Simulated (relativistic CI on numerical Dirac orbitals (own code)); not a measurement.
**Radial parameters of Rf XXXVI**

Calculated at this level of theory: Dirac-Coulomb-Breit CI, orbitals from a KLI potential per configuration, model QED (radiative potential, 1s self-energy scaled to tabulated hydrogen-like ionisation energies), unscaled Slater integrals (own radial code, finite nucleus).

Slater integrals F^k, G^k are unscaled and averaged over j, outside the closed core [Kr] 4d10 4f14; ζ comes from projecting the Hamiltonian with its Breit term on Σ l·s of the shell.

- 5s2.5p6.5d: ζ(5d) = 84152 cm⁻¹; <r>(5d) = 0.5886, <r^2>(5d) = 0.3897 (bohr units).
- 5s2.5p6.5f: ζ(5f) = 15023 cm⁻¹; <r>(5f) = 0.6209, <r^2>(5f) = 0.4371 (bohr units).
- 5s2.5p5.5d2: ζ(5p) = 823370, F^2(5d,5d) = 176020, F^4(5d,5d) = 122130, F^2(5p,5d) = 181210, G^1(5p,5d) = 223650, G^3(5p,5d) = 143280, ζ(5d) = 84421 cm⁻¹; <r>(5p) = 0.5435, <r^2>(5p) = 0.3313, <r>(5d) = 0.5883, <r^2>(5d) = 0.3893 (bohr units).

(1) Give the Racah parameters of the d shell in 5s2.5p5.5d2.

Averages of the first 10 configurations, taken without configuration mixing, which lowers the lowest level and can move excited configurations by several eV; other configurations of the list can lie among them:

```tsv
Configuration	Parity	States	Average energy above the lowest level (eV)
5s2.5p6.5d	even	10	17.1
5s2.5p6.5f	odd	14	212.3
5s2.5p5.5d2	odd	270	226.7
5s2.5p6.5g	even	18	385.5
5s2.5p6.6s	even	2	258.5
5s2.5p5.5d.5f	even	840	420.2
5s.5p6.5d2	even	90	431.1
5s2.5p6.6p	odd	6	348.8
5s2.5p5.5d.5g	odd	1080	593.7
5s.5p6.5d.5f	odd	280	625.1
```

Results:

(1) B = F²/49 − 5F⁴/441 = 2208 cm⁻¹ and C = 35F⁴/441 = 9692 cm⁻¹.

Run time: the run behind this took 1.5 s on one thread of Intel Xeon 6975P-C (Granite Rapids). The host was shared with other jobs, which can slow a run.
